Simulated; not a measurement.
Results of a calculation; reference values are marked as such.
The mendelevium ion Md93+, 8 electrons, occupied as [He] 2s2 2p4.

Code: a radial shooting solver on a logarithmic mesh with Libxc functionals. Model: scalar-relativistic Kohn-Sham, BLYP, spin-polarised, spherical densities, finite nucleus; open shells are filled with parallel spins first (spin-orbit coupling, left out, can overturn this in heavy ions); Fermi nuclear charge, rms radius 5.89 fm (estimated from 0.836 A^(1/3) + 0.57 fm).

Energy parts (eV):
total: -548352.62
kinetic: 741577.01
electron-nucleus: -1307877.06
Hartree: 22757.50
exchange-correlation: -4810.07

Orbitals (lengths in bohr, moments of r in powers of bohr; <r^-3> diverges for s and p1/2):
| orbital | occ. | eigenvalue (eV) | <r^4> | <r^-3> | <r^2> |
|---|---|---|---|---|---|
| 1s up | 1 | -157806.3 | 1.161e-07 | - | 0.0001981 |
| 1s down | 1 | -157759.8 | 1.159e-07 | - | 0.0001979 |
| 2s up | 1 | -39007.15 | 0.00001391 | - | 0.002816 |
| 2s down | 1 | -38925.65 | 0.00001395 | - | 0.002820 |
| 2p up | 3 | -33384.81 | 0.00001350 | 75490 | 0.002614 |
| 2p down | 1 | -33295.00 | 0.00001357 | 75370 | 0.002621 |

The highest occupied level is 2p down at -33295 eV. The spin density at the nucleus is -1659 e/bohr^3 (1s -3584, 2s 1925). The electron density at the nucleus is 1.442e+07 e/bohr^3 (large components only). For comparison, the ionisation energy in NIST's Atomic Spectra Database is 32000 eV (theoretical). In exact Kohn-Sham theory the highest level is minus the ionisation energy, but local and semilocal functionals leave it too shallow, through self-interaction and a potential that decays too fast; potentials with the right tail come closer. Summed over all electrons, <r^2> = 0.01650 bohr^2, which gives a Langevin (diamagnetic) susceptibility term of -0.0131 x 10^-6 cm^3/mol. The density falls to 0.001 e/bohr^3 at r = 0.23 bohr. Spin moment in Bohr magnetons: 2.

Timing: the run behind this took 0.09 s of wall time on one thread (processor not recorded).
